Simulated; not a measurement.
Input (CAM-B3LYP/def2-TZVPD):

Input:
```yaml
crystal:
  periodic: [false, false, false]
  atoms:
    - {symbol: Ga, position_ang: [0.26721232, -0.24668693, -0.31335001]}
    - {symbol: F, position_ang: [-1.59772289, -0.19658130, 0.23182836]}
    - {symbol: F, position_ang: [-0.62546003, 1.47894354, -0.25813325]}
    - {symbol: F, position_ang: [1.30278495, -0.43266281, 1.10562158]}
basis:
  gaussian:
    orbitals: def2-TZVPD
hamiltonian:
  xc: {name: CAM-B3LYP}
magnetization: {spin_polarized: true, initial_magnetization: 2}
output: {forces: true}
```

Output:

```
WARN dft: RAYON_NUM_THREADS=1 ignored (pool sized by the plan → 1); use --threads N
Functional definition: CAM-B3LYP
integrals: 0.12 GiB planned
1001 factors; their error is unknown
integrals: 0.15 GiB planned
257 factors; integrals over basis functions are off by at most 3.7e-5 eV
mean field: 1.38 GiB planned
mean field evaluation 1: about -60528.5079 eV, gradient 3.6e1 eV
mean field evaluation 2: about -60522.5033 eV, gradient 6.1e1 eV
mean field evaluation 4: about -60532.3469 eV, gradient 2.4e0 eV
mean field evaluation 8: about -60532.3695 eV, gradient 8.2e-2 eV
mean field evaluation 16: about -60532.5106 eV, gradient 2.3e-3 eV
mean field -60532.51062999 eV, -2224.5287352429 hartree, gradient 6.1e-5 eV, S^2 2.009150; 2 other end points of the search recorded, 0 dependent functions left out
the calculation of the forces begins
reference -60532.51075508 eV, -2224.5287398398 hartree; 30, 28 occupied and 144, 146 virtual orbitals, 1001 factors
Total energy: -60532.51075508 eV, -2224.5287398398 hartree
Atom 0 at     0.267212    -0.246687    -0.313350 Å, force    -0.081776     0.144681     0.332492 eV/Å
Atom 1 at    -1.597723    -0.196581     0.231828 Å, force     0.318832     0.207836    -0.116032 eV/Å
Atom 2 at    -0.625460     1.478944    -0.258133 Å, force    -0.029420    -0.392315     0.059466 eV/Å
Atom 3 at     1.302785    -0.432663     1.105622 Å, force    -0.207635     0.039798    -0.275927 eV/Å
Dipole moment:     0.054530    -0.180668    -0.509625 e Å
```
